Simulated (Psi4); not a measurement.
H2P, charge +1, singlet, at a GFN2-xTB geometry (a state made from the parent by changing its charge), with bond 2-1 at 2.0 times its length; Psi4 with PBE/def2-SVP.

Input for Psi4:
```
memory 2 GB

molecule {
1 1
P     0.00298876   -0.00086836    0.11361593
H    -0.04741000    2.09012686   -1.80199725
H    -0.02262082   -1.03160389   -0.86004835
}

set {
  basis def2-svp
  d_convergence 1e-4
}

energy('pbe')
print_variables()
```

Output, abridged:

```
   => Loading Basis Set <=

    Name: DEF2-SVP
    Role: ORBITAL
    Keyword: BASIS

         ---------------------------------------------------------
                                   SCF
               by Justin Turney, Rob Parrish, Andy Simmonett
                          and Daniel G. A. Smith
                              RKS Reference
         ---------------------------------------------------------

  ==> Geometry <==

    Molecular point group: cs
    Full point group: Cs

    Geometry (in Angstrom), charge = 1, multiplicity = 1:

       Center              X                  Y                   Z               Mass
    ------------   -----------------  -----------------  -----------------  -----------------
         P           -0.088297832346    -0.032390885118     0.000000000000    30.973761998420
         H            1.827978215188     2.058604334893     0.000000000000     1.007825032230
         H            0.885703184452    -1.063126415124     0.000000000000     1.007825032230

  Running in cs symmetry.

  Rotational constants: A =      8.67593  B =      2.13406  C =      1.71277 [cm^-1]
  Rotational constants: A = 260097.82882  B =  63977.65497  C =  51347.44831 [MHz]
  Nuclear repulsion =    8.558187044915210

  Charge       = 1
  Multiplicity = 1
  Electrons    = 16
  Nalpha       = 8
  Nbeta        = 8

  ==> Algorithm <==

  SCF Algorithm Type is DF.
  DIIS enabled.
  MOM disabled.
  Fractional occupation disabled.
  Guess Type is SAD.
  Energy threshold   = 1.00e-06
  Density threshold  = 1.00e-04
  Integral threshold = 1.00e-12

  ==> Primary Basis <==

  Basis Set: DEF2-SVP
    Blend: DEF2-SVP
    Number of shells: 14
    Number of basis functions: 28
    Number of Cartesian functions: 29
    Spherical Harmonics?: true
    Max angular momentum: 2

  ==> DFT Potential <==

   => LibXC <=

    Version 7.1.2
    S. Lehtola, C. Steigemann, M. J. T. Oliveira, and M. A. L. Marques,  SoftwareX 7, 1–5 (2018) (10.1016/j.softx.2017.11.002)

   => Composite Functional: PBE <=

    PBE GGA Exchange-Correlation Functional

    J.P. Perdew et. al., Phys. Rev. Lett., 77(18), 3865-3868, 1996

    Deriv               =              1
    GGA                 =           TRUE
    Meta                =          FALSE

    Exchange Hybrid     =          FALSE
    MP2 Hybrid          =          FALSE

   => Exchange Functionals <=

    1.0000     XC_GGA_X_PBE

   => Correlation Functionals <=

    1.0000     XC_GGA_C_PBE

[...]
   @DF-RKS iter   3:  -341.73347344553298    7.31504e-04   2.23931e-03 ADIIS/DIIS
   @DF-RKS iter   4:  -341.72797628758047    5.49716e-03   3.32129e-03 ADIIS/DIIS
   @DF-RKS iter   5:  -341.73648208698370   -8.50580e-03   9.65693e-05 DIIS
   @DF-RKS iter   6:  -341.73648105849310    1.02849e-06   9.20356e-05 DIIS
   @DF-RKS iter   7:  -341.73648683399051   -5.77550e-06   2.06514e-05 DIIS
   @DF-RKS iter   8:  -341.73648710248312   -2.68493e-07   5.93275e-06 DIIS
  Energy and wave function converged.

  ==> Post-Iterations <==

   Electrons on quadrature grid:
      Ntotal   =   15.9999993368 ; deviation = -6.632e-07

    Orbital Energies [Eh]
    ---------------------

    Doubly Occupied:

[...]
    Virtual:

[...]
    Final Occupation by Irrep:
             Ap   App
    DOCC [     7,    1 ]
    NA   [     7,    1 ]
    NB   [     7,    1 ]

  @DF-RKS Final Energy:  -341.73648710248312

   => Energetics <=

    Nuclear Repulsion Energy =              8.5581870449152095
    One-Electron Energy =                -484.0444284033342797
    Two-Electron Energy =                 157.0516822298809529
    DFT Exchange-Correlation Energy =     -23.3019279739450127
    Empirical Dispersion Energy =           0.0000000000000000
    VV10 Nonlocal Energy =                  0.0000000000000000
    Total Energy =                       -341.7364871024831245

Computation Completed

Properties will be evaluated at   0.000000,   0.000000,   0.000000 [a0]

Properties computed using the SCF density matrix

 Multipole Moments:

 ------------------------------------------------------------------------------------
     Multipole            Electronic (a.u.)      Nuclear  (a.u.)        Total (a.u.)
 ------------------------------------------------------------------------------------

 L = 1.  Multiply by 2.5417464519 to convert [e a0] to [Debye]
 Dipole X            :         -1.7233349            2.6252338            0.9018989
 Dipole Y            :         -0.5419755            0.9630321            0.4210566
 Dipole Z            :          0.0000000            0.0000000            0.0000000
 Magnitude           :                                                    0.9953443

 ------------------------------------------------------------------------------------

  Variable Map:
  ----------------------------------------------------------------------------
[...]
  Array Variable Map:
  ----------------------------------------------------------------------------
[...]
[...]
```
